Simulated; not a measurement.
Two structures of CH4Cl3Ga, closed shell, reached by relaxing down either side of one saddle point (PBE0-D4/def2-TZVP). Energies are electronic, without zero-point energy. Computed with an electronic-structure code (basis: def2-TZVPP and def2-QZVPP); correlated methods freeze the cores. Filled d shells of the heavier atoms are correlated. The def2 sets are not built for correlating such inner shells, so the correlated values are less sure here. Extrapolation: Hartree–Fock as exp(−7.88 √X), correlation as X^−2.97. First:

```tsv
atom	x (Å)	y (Å)	z (Å)
Ga1	-0.6855	-0.1742	-1.5780
Cl2	0.7367	1.0801	-2.5179
Cl3	-0.4268	-2.2740	-1.6311
Cl4	-2.4717	0.6508	-0.8029
H5	0.9823	0.7423	0.4880
C6	0.5615	0.1447	1.3002
H7	1.3130	0.0736	2.0863
H8	-0.3351	0.6256	1.6875
H9	0.3256	-0.8689	0.9680
```

Second:

```
atom    x (Å)    y (Å)    z (Å)
 Ga1  -0.4934  -0.4026  -0.4233
 Cl2   1.3885   1.3051  -1.5231
 Cl3  -0.2773  -2.0176  -1.8187
 Cl4  -2.0085   1.0306  -1.0385
  H5   0.3130   1.9384  -1.8474
  C6   0.1783  -0.4523   1.4013
  H7   1.1581  -0.9295   1.4259
  H8   0.2495   0.5587   1.8016
  H9  -0.5082  -1.0310   2.0221
```

Question: Which bonds change from the first to the second?

Answer: GaCl₃ ([Cl][Ga]([Cl])[Cl]) + CH₄ → CH₃Cl₂Ga ([CH3][Ga]([Cl])[Cl]) + HCl; bonds formed: Ga1–C6, Cl2–H5; bonds broken: Ga1–Cl2, H5–C6.

Question: Give the saddle point's structure and its height above each. (Judge from chemistry; the value comes from the calculation.)

Answer: Computed: 42.76 kcal/mol above the first and 21.69 kcal/mol above the second (CCSD(T) at an estimated basis limit (MP2 extrapolated from triple and quadruple zeta, plus CCSD(T) − MP2 in triple zeta)).
```csv
atom,x (Å),y (Å),z (Å)
Ga1,-0.6613,-0.2697,-0.7852
Cl2,1.0786,1.1615,-1.6528
Cl3,-0.4517,-2.2081,-1.6487
Cl4,-2.5340,0.7411,-0.9100
H5,0.9044,0.6722,-0.2268
C6,0.3280,-0.0100,1.0180
H7,1.2968,0.4592,1.2476
H8,-0.4091,0.5051,1.6342
H9,0.4481,-1.0513,1.3235
```

The T1 diagnostic stays at or below 0.011.

Labels in which every atom is bracketed show which atoms are joined, not bond orders.

For scale, one of the runs: CCSD(T)/def2-TZVPP, 261 basis functions, launched by `dft run in.yaml --threads 8 --pin off --events-out ev --progress --plain --max-ram 19148MiB`. Hardware: 8 CPU threads of an Arm Neoverse V2, shared host. Wall time 2.3 min; peak host memory 5.8 GiB.
